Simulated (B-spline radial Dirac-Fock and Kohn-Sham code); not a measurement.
Photoabsorption cross section of Es⁷⁺ by shell

System: the Es⁷⁺ ion in the configuration [Rn] 5f6.

The run's input, task.json:

```json
{"items": [{
  "Z": 99,
  "q": 7,
  "cfg": [[1, 0, 2], [2, 0, 2], [2, 1, 6], [3, 0, 2], [3, 1, 6], [3, 2, 10], [4, 0, 2], [4, 1, 6], [4, 2, 10], [4, 3, 14], [5, 0, 2], [5, 1, 6], [5, 2, 10], [5, 3, 6], [6, 0, 2], [6, 1, 6]],
  "A": 252,
  "rrms": 5.8505,
  "do": ["binding", "quiet", "photo", "scan"],
  "hv": [55.9, 56.9, 59.4, 87.1, 308.0, 634.0, 784.0, 1470.0, 1850.0, 2550.0, 3660.0, 10600.0, 16200.0, 18500.0, 19000.0, 45300.0, 47500.0, 54400.0, 56600.0, 77200.0, 89300.0, 114000.0, 152000.0]
}]}
```

Run with: `python xray_run.py task.json out`

Level of theory: a relativistic central-field model (Hartree-Slater potential of the initial state, Latter tail, multipole expansion of the photon field, Dirac-Fock thresholds); a radial finite-basis atomic code.

Computed thresholds (eV): K 138513.2, L1 26915.1, L2 25986.8, L3 20505.8, M1 7113.6, M2 6691.5, M3 5394.2, M4 4743.7, M5 4495.4, N1 2012.8, N2 1817.6, N3 1463.8, N4 1156.9, N5 1093.7, N6 687.8, N7 671.0, O1 560.4, O2 478.1, O3 387.5, O4 263.4, O5 249.4, O6 115.2, O7 112.9, P1 166.0, P2 135.8, P3 115.8.

```tsv
photon energy (eV)	total (b)	K (%)	L (%)	M (%)	N (%)	O (%)	P (%)
308	571900	–	–	–	–	77.2	22.8
634	706300	–	–	–	–	93.2	6.8
784	4.158e+06	–	–	–	86.2	12.9	0.9
1470	1.829e+06	–	–	–	87.0	12.2	0.8
1850	1.161e+06	–	–	–	86.2	12.9	0.9
2550	593700	–	–	–	85.0	14.0	1.0
3660	263400	–	–	–	83.5	15.2	1.3
10600	78630	–	–	74.2	20.4	4.7	0.6
16200	26760	–	–	74.0	20.4	4.9	0.7
18500	19050	–	–	73.9	20.3	5.0	0.8
19000	17790	–	–	73.9	20.3	5.0	0.8
45300	7140	–	74.2	19.0	5.2	1.4	0.3
47500	6313	–	74.3	18.9	5.2	1.4	0.3
54400	4433	–	74.4	18.8	5.2	1.4	0.3
56600	3996	–	74.4	18.8	5.2	1.4	0.3
77200	1763	–	74.7	18.6	5.1	1.4	0.3
89300	1198	–	74.7	18.5	5.1	1.4	0.3
114000	625.3	–	74.8	18.5	5.1	1.4	0.3
152000	1145	74.6	19.0	4.7	1.3	0.3	0.1
```

Run: 12 s of CPU time on 1 thread of Neoverse-N1 (shared host), peak memory 0.44 GiB.
